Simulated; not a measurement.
Lu, charge +1, singlet (a state made from the parent by changing its charge) (core potentials on Lu); the program with R2SCAN/def2-SV(P).

Input for the program:
Input:
```yaml
crystal:
  periodic: [false, false, false]
  atoms:
    - {symbol: Lu, position_ang: [0.00000000, 0.00000000, 0.00000000]}
basis:
  gaussian:
    orbitals: def2-SV_P_.json
hamiltonian:
  xc: r2scan
total_charge: 1
```
The basis file holds def2-SV(P) in the JSON format of the Basis Set Exchange.

Predict the main parts of the log of this run.


```
Functional definition: r2SCAN
676 factors; their error is unknown
mean field evaluation 1: about -33612.8964 eV, gradient 3.6e1 eV
mean field evaluation 2: about -33611.0516 eV, gradient 8.1e1 eV
mean field evaluation 4: about -33613.3609 eV, gradient 2.7e-2 eV
mean field evaluation 8: about -33613.3607 eV, gradient 1.5e-4 eV
mean field -33613.36069165 eV, -1235.2682214639 hartree, gradient 3.4e-5 eV, S^2 0.000000; 0 other end points of the search recorded, 0 dependent functions left out
reference -33613.36070033 eV, -1235.2682217828 hartree; 21, 21 occupied and 51, 51 virtual orbitals, 676 factors
Total energy: -33613.36070033 eV, -1235.2682217828 hartree
```
